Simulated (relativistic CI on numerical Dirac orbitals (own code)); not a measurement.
## Md³⁺: 5d photoemission

Computed with this model: Dirac-Coulomb-Breit CI, orbitals from a KLI potential per configuration, model QED (radiative potential, 1s self-energy scaled to tabulated hydrogen-like ionisation energies), valence Slater integrals scaled by 0.8, multiplet model of photoemission in the sudden approximation; configurations [Rn] 5f12 → [Xe] 4f14 5d9 5f12 6s2 6p6; 300 K; Lorentzian 0.8 eV and Gaussian 0.6 eV FWHM. Energies are those of the free ion, without screening or charge transfer. The energies are binding energies and can lie tens of eV above those of solids. S is read from ⟨S²⟩ = S(S + 1).

Field parameters in Wybourne normalisation; cubic f-shell fields have B⁴₄ = √(5/14) B⁴₀ and B⁶₄ = −√(7/2) B⁶₀. The field is a parameter set, without covalency.

free ion: ground-state S = 0.98, centroid 188.34 eV. Peaks (eV, height): 176.6 (100), 179.3 (68), 181.8 (34), 183.1 (25), 186.3 (52), 187.6 (35), 188.9 (38), 198.0 (52), 199.8 (75), 203.7 (56).

Oh, B40 = 6000, B60 = 2070 cm⁻¹: ground-state S = 0.97, centroid 188.34 eV. Peaks (eV, height): 176.7 (100), 179.5 (58), 182.0 (33), 183.4 (26), 186.5 (49), 189.0 (32), 198.2 (55), 199.9 (65), 203.9 (44).

Strongest unbroadened transitions for free ion:

```tsv
Energy (eV)	Relative strength
176.56	100.0
176.91	17.8
177.30	21.9
179.27	55.5
180.44	31.2
181.53	19.4
182.17	20.1
183.05	10.7
183.84	10.3
186.37	20.4
186.42	23.2
187.31	9.7
187.78	17.0
188.96	36.0
197.95	54.7
199.35	45.8
200.02	64.6
203.70	66.2
```
